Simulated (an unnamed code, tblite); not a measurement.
Species of one formula, C5H14Si (singlet), each relaxed with PBE-D4/def2-SVP in the unnamed code.

The xTB rows come from tblite. LC-ωPBE has ω = 0.4 bohr⁻¹. Correlated methods freeze 10 core orbitals.

Other spin states weren't relaxed.

A: SiH2Me(nBu) (C5H14Si)

Cartesian coordinates in Å:
```
C -0.6338 -3.0501 1.4259
C -0.1951 -0.3179 -0.0390
C 0.7462 0.6312 -0.7980
C 0.0866 1.9264 -1.2996
C -0.4080 2.8581 -0.1914
Si 0.6077 -1.9434 0.5235
H 1.1595 -2.6714 -0.6793
H 1.7731 -1.6368 1.4339
H -1.4890 -3.3044 0.7667
H -1.0353 -2.5423 2.3266
H -0.1608 -3.9985 1.7516
H -1.0738 -0.5738 -0.6741
H -0.6125 0.1778 0.8656
H 1.6112 0.8940 -0.1471
H 1.1824 0.0936 -1.6684
H 0.8167 2.4718 -1.9367
H -0.7612 1.6628 -1.9716
H -0.8395 3.7908 -0.6079
H -1.1950 2.3834 0.4302
H 0.4204 3.1488 0.4891
```

B: SiEtMe3 (C5H14Si)

```xyz
20

C     0.309   -1.035    1.059
C    -0.905   -1.003    2.000
C     0.045    1.951    0.240
C    -1.262   -0.247   -1.504
C     1.823    0.032   -1.422
Si    0.227    0.177   -0.408
H     1.241   -0.816    1.627
H     0.449   -2.059    0.645
H    -0.810   -1.729    2.835
H    -1.044    0.000    2.455
H    -1.846   -1.247    1.464
H    -0.901    2.080    0.806
H     0.038    2.681   -0.595
H     0.884    2.218    0.916
H    -1.327    0.441   -2.372
H    -2.215   -0.168   -0.941
H    -1.186   -1.282   -1.898
H     1.959   -0.999   -1.810
H     2.712    0.283   -0.807
H     1.808    0.721   -2.292
```

C: SiH2Me(tBu) (C₅H₁₄Si)

```
atom   x (Å)   y (Å)   z (Å)
  C1  -2.118  -1.201   0.787
  C2   0.498   0.306  -0.196
  C3   2.032   0.169  -0.234
  C4   0.105   1.548   0.627
  C5  -0.051   0.430  -1.630
 Si6  -0.232  -1.268   0.632
  H7   0.165  -2.473  -0.188
  H8   0.381  -1.422   2.004
  H9  -2.437  -0.348   1.421
 H10  -2.505  -2.131   1.249
 H11  -2.598  -1.090  -0.207
 H12   2.492   1.062  -0.713
 H13   2.464   0.080   0.785
 H14   2.353  -0.721  -0.816
 H15   0.476   1.486   1.672
 H16  -0.995   1.691   0.666
 H17   0.539   2.468   0.175
 H18  -1.155   0.537  -1.647
 H19   0.213  -0.452  -2.251
 H20   0.373   1.329  -2.133
```

Q: Estimate their order by electronic energy at B2PLYP/def2-TZVP, counted from the lowest.

A: B (0.0) < A (83.5) < C (86.9), in kJ/mol.

Q: Do the other levels pick the same lowest one?

A: Not GFN1-xTB, GFN2-xTB. Energies above each level's lowest (kJ/mol):

| level | A | B | C |
| --- | --- | --- | --- |
| GFN1-xTB | 0.0 | 28.1 | 6.6 |
| GFN2-xTB | 5.6 | 51.0 | 0.0 |
| HF/def2-SVP | 62.9 | 0.0 | 76.2 |
| HF/def2-TZVP | 71.9 | 0.0 | 86.8 |
| PBE-D4/def2-SVP | 73.6 | 0.0 | 72.8 |
| PBE-D4/def2-TZVP | 87.2 | 0.0 | 86.2 |
| r2SCAN-D4/def2-TZVP | 91.3 | 0.0 | 90.2 |
| PBE0-D4/def2-SVP | 75.0 | 0.0 | 75.0 |
| PBE0-D4/def2-TZVP | 86.6 | 0.0 | 86.8 |
| CAM-B3LYP-D4/def2-TZVP | 84.0 | 0.0 | 85.5 |
| LC-ωPBE/def2-TZVP | 84.8 | 0.0 | 90.1 |
| B2PLYP/def2-TZVP | 83.5 | 0.0 | 86.9 |
| MP2/def2-SVP | 67.8 | 0.0 | 61.8 |
| MP2/def2-TZVP | 88.3 | 0.0 | 79.3 |
| CCSD/def2-SVP | 61.8 | 0.0 | 61.1 |
| CCSD(T)/def2-SVP | 61.7 | 0.0 | 58.3 |
Point groups (tolerance 0.1 Å): A not assigned, B not assigned, C not assigned. From def2-SVP to def2-TZVP the PBE0 values move by up to 11.8 kJ/mol, so results in the small set are rough.

Run times (inputs of 20 atoms, wall time) on Arm Neoverse V1: PBE0-D4/def2-SVP single point in the unnamed code (3 runs), 2.3 to 2.4 s each on 4 threads; PBE-D4/def2-TZVP single point in the unnamed code (3 runs), 3.8 to 4.3 s each on 4 threads; MP2/def2-TZVP single point in the unnamed code (3 runs), 4.5 to 5 s each on 4 threads; CAM-B3LYP-D4/def2-TZVP single point in the unnamed code (3 runs), 5.5 to 6 s each on 4 threads; CCSD(T)/def2-SVP single point in the unnamed code (3 runs), 36 to 40 s each on 4 threads. Each time covers all that its run computed. The hosts were shared with other jobs. The unnamed code was a development build.
